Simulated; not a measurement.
Program: an electronic-structure code.

The input (input.yaml):

```yaml
crystal:
  periodic: [false, false, false]
  atoms:
    - { symbol: "N", position_ang: [-0.830376, -1.119351, 0.839786] }
    - { symbol: C, position_ang: [-0.154774, -0.12029, 0.013224] }
    - { symbol: C, position_ang: [-0.809455, 0.214623, -1.299513] }
    - { symbol: F, position_ang: [-0.93337, -0.933716, -2.068796] }
    - { symbol: F, position_ang: [-2.099549, 0.674901, -1.076821] }
    - { symbol: Si, position_ang: [0.570781, 1.257436, 1.172378] }
    - { symbol: Si, position_ang: [1.762434, -0.387784, 0.158283] }
    - { symbol: H, position_ang: [-1.784956, -0.799123, 1.047108] }
    - { symbol: H, position_ang: [-0.918047, -1.995602, 0.309471] }
    - { symbol: H, position_ang: [-0.274783, 0.973343, -1.9013] }
    - { symbol: H, position_ang: [0.035114, 1.258618, 2.565972] }
    - { symbol: H, position_ang: [0.681626, 2.623499, 0.564533] }
    - { symbol: H, position_ang: [2.566237, 0.021574, -1.039296] }
    - { symbol: H, position_ang: [2.17612, -1.697326, 0.743971] }
basis:
  gaussian: { orbitals: "6-31G*" }
hamiltonian:
  xc: pbe
neb:
  order_check: false
  images: 7
  f_tol: 0.05
  max_iterations: 8
  final_atoms:
    - { symbol: "N", position_ang: [-0.76044576, -1.26640333, 0.78696515] }
    - { symbol: C, position_ang: [-0.15701299, -0.19927054, -0.00038627] }
    - { symbol: C, position_ang: [-0.82544657, 0.15032989, -1.30275084] }
    - { symbol: F, position_ang: [-2.12722714, 0.57017117, -1.06631279] }
    - { symbol: F, position_ang: [-0.15924481, 1.19149564, -1.92358047] }
    - { symbol: Si, position_ang: [0.41094282, 1.2451313, 1.17912716] }
    - { symbol: Si, position_ang: [1.78145544, -0.24886571, 0.15161678] }
    - { symbol: H, position_ang: [-1.75211591, -1.05896394, 0.95625787] }
    - { symbol: H, position_ang: [-0.70769906, -2.16890468, 0.29765441] }
    - { symbol: H, position_ang: [-0.88656425, -0.69316228, -2.02037445] }
    - { symbol: H, position_ang: [-0.06434839, 1.11070355, 2.58907216] }
    - { symbol: H, position_ang: [0.3620132, 2.64239915, 0.64898087] }
    - { symbol: H, position_ang: [2.56267115, 0.1964163, -1.04454662] }
    - { symbol: H, position_ang: [2.31002426, -1.50027451, 0.77727704] }
  initial_path:
    images:
      - { positions_ang: [[-0.830376, -1.119351, 0.839786], [-0.154774, -0.12029, 0.013224], [-0.809455, 0.214623, -1.299513], [-0.93337, -0.933716, -2.068796], [-2.099549, 0.674901, -1.076821], [0.570781, 1.257436, 1.172378], [1.762434, -0.387784, 0.158283], [-1.784956, -0.799123, 1.047108], [-0.918047, -1.995602, 0.309471], [-0.274783, 0.973343, -1.9013], [0.035114, 1.258618, 2.565972], [0.681626, 2.623499, 0.564533], [2.566237, 0.021574, -1.039296], [2.17612, -1.697326, 0.743971]] }
      - { positions_ang: [[-0.81490868, -1.18705909, 0.82857935], [-0.14697508, -0.14199906, 0.02758697], [-0.78249594, 0.21577908, -1.29592917], [-1.2024665, -0.71992134, -1.86471431], [-1.7071117, 0.88742448, -1.16713455], [0.52213577, 1.25483832, 1.16620613], [1.76362421, -0.34876024, 0.1515837], [-1.78261149, -0.87416061, 1.01193596], [-0.89621058, -2.03689736, 0.28679074], [-0.27198276, 0.6507208, -1.95987195], [0.04014678, 1.20854624, 2.57800889], [0.55789676, 2.6069944, 0.55026244], [2.50307349, 0.06765664, -1.07267533], [2.20488771, -1.61236026, 0.78837113]] }
      - { positions_ang: [[-0.79944137, -1.25476718, 0.8173727], [-0.13917616, -0.16370811, 0.04194993], [-0.75553687, 0.21693516, -1.29234535], [-1.47156299, -0.50612668, -1.66063261], [-1.31467441, 1.09994795, -1.25744809], [0.47349054, 1.25224063, 1.16003427], [1.76481443, -0.30973648, 0.14488441], [-1.78026699, -0.94919822, 0.97676391], [-0.87437416, -2.07819272, 0.26411048], [-0.26918251, 0.32809861, -2.0184439], [0.04517956, 1.15847448, 2.59004578], [0.43416753, 2.5904898, 0.53599188], [2.43990999, 0.11373928, -1.10605467], [2.23365543, -1.52739451, 0.83277126]] }
      - { positions_ang: [[-0.78397405, -1.32247527, 0.80616605], [-0.13137724, -0.18541717, 0.0563129], [-0.72857781, 0.21809124, -1.28876152], [-1.74065949, -0.29233202, -1.45655092], [-0.92223711, 1.31247143, -1.34776164], [0.4248453, 1.24964295, 1.1538624], [1.76600464, -0.27071272, 0.13818511], [-1.77792248, -1.02423583, 0.94159187], [-0.85253774, -2.11948808, 0.24143023], [-0.26638227, 0.00547641, -2.07701586], [0.05021234, 1.10840272, 2.60208268], [0.31043829, 2.5739852, 0.52172132], [2.37674648, 0.15982192, -1.139434], [2.26242314, -1.44242877, 0.87717138]] }
      - { positions_ang: [[-0.76850674, -1.39018336, 0.7949594], [-0.12357832, -0.20712623, 0.07067587], [-0.70161875, 0.21924732, -1.28517769], [-2.00975598, -0.07853736, -1.25246922], [-0.52979982, 1.5249949, -1.43807519], [0.37620007, 1.24704526, 1.14769053], [1.76719485, -0.23168897, 0.13148581], [-1.77557798, -1.09927344, 0.90641982], [-0.83070132, -2.16078344, 0.21874997], [-0.26358202, -0.31714578, -2.13558781], [0.05524512, 1.05833096, 2.61411957], [0.18670905, 2.55748061, 0.50745076], [2.31358297, 0.20590456, -1.17281333], [2.29119086, -1.35746302, 0.92157151]] }
      - { positions_ang: [[-0.76649149, -1.35923835, 0.79296084], [-0.13193699, -0.2051623, 0.05291033], [-0.7325757, 0.20201796, -1.28957098], [-2.03912377, 0.08363978, -1.20593011], [-0.43716106, 1.44162008, -1.55945151], [0.38488576, 1.24656677, 1.15554969], [1.77076, -0.23598315, 0.13651855], [-1.76971246, -1.08919607, 0.91887933], [-0.79995075, -2.16281375, 0.23847608], [-0.41932758, -0.41114991, -2.10678447], [0.02534674, 1.0714241, 2.60785771], [0.23053509, 2.57871024, 0.54283329], [2.37585502, 0.20353249, -1.14074665], [2.29589921, -1.3931659, 0.88549789]] }
      - { positions_ang: [[-0.76447625, -1.32829334, 0.79096227], [-0.14029565, -0.20319838, 0.0351448], [-0.76353266, 0.1847886, -1.29396426], [-2.06849156, 0.24581691, -1.15939101], [-0.34452231, 1.35824527, -1.68082783], [0.39357145, 1.24608828, 1.16340885], [1.77432515, -0.24027734, 0.1415513], [-1.76384694, -1.07911869, 0.93133885], [-0.76920019, -2.16484406, 0.25820219], [-0.57507314, -0.50515403, -2.07798113], [-0.00455164, 1.08451725, 2.60159586], [0.27436112, 2.59993988, 0.57821581], [2.43812706, 0.20116043, -1.10867998], [2.30060756, -1.42886877, 0.84942427]] }
      - { positions_ang: [[-0.762461, -1.29734834, 0.78896371], [-0.14865432, -0.20123446, 0.01737926], [-0.79448961, 0.16755924, -1.29835755], [-2.09785935, 0.40799404, -1.1128519], [-0.25188356, 1.27487045, -1.80220415], [0.40225714, 1.24560979, 1.171268], [1.7778903, -0.24457153, 0.14658404], [-1.75798143, -1.06904132, 0.94379836], [-0.73844962, -2.16687437, 0.2779283], [-0.73081869, -0.59915816, -2.04917779], [-0.03445001, 1.0976104, 2.59533401], [0.31818716, 2.62116952, 0.61359834], [2.5003991, 0.19878837, -1.0766133], [2.30531591, -1.46457164, 0.81335066]] }
      - { positions_ang: [[-0.76044576, -1.26640333, 0.78696515], [-0.15701299, -0.19927054, -0.00038627], [-0.82544657, 0.15032989, -1.30275084], [-2.12722714, 0.57017117, -1.06631279], [-0.15924481, 1.19149564, -1.92358047], [0.41094282, 1.2451313, 1.17912716], [1.78145544, -0.24886571, 0.15161678], [-1.75211591, -1.05896394, 0.95625787], [-0.70769906, -2.16890468, 0.29765441], [-0.88656425, -0.69316228, -2.02037445], [-0.06434839, 1.11070355, 2.58907216], [0.3620132, 2.64239915, 0.64898087], [2.56267115, 0.1964163, -1.04454662], [2.31002426, -1.50027451, 0.77727704]] }
  n_images: 5
```

Command:

```bash
$ dft run input.yaml --threads 2 --pin off --max-ram 3072MiB --backend cpu --events-out ev --progress --plain --runs-dir out
```

Problem. Does this input run?

Solution. The input was rejected before any iteration.

```
Error: YAML parse error: error: line 53 column 3: unknown field `n_images`, expected one of images, spring, climbing, order_check, relax_end_points, f_tol, exx_force_gate, max_iterations, max_displacement, density_extrapolation, optimiser, initial_path, freeze_fraction, magnetization_jump, magnetization_bend, levels_near_fermi, parallel_images, constraints, final_atoms
  --> <input>:53:3
   |
51 |       - { positions_ang: [[-0.762461, -1.29734834, 0.78896371], [-0…
52 |       - { positions_ang: [[-0.76044576, -1.26640333, 0.78696515], […
53 |   n_images: 5
   |   ^ unknown field `n_images`, expected one of images, spring, climbing, order_check, relax_end_points, f_tol, exx_force_gate, max_iterations, max_displacement, density_extrapolation, optimiser, initial_path, freeze_fraction, magnetization_jump, magnetization_bend, levels_near_fermi, parallel_images, constraints, final_atoms
```

Run time: the PBE/6-31G* path search behind this (14 atoms in its input) lasted 0.03 s of wall time on 2 threads of Arm Neoverse V1. The host was shared, so the time is rough. The program was a development build.
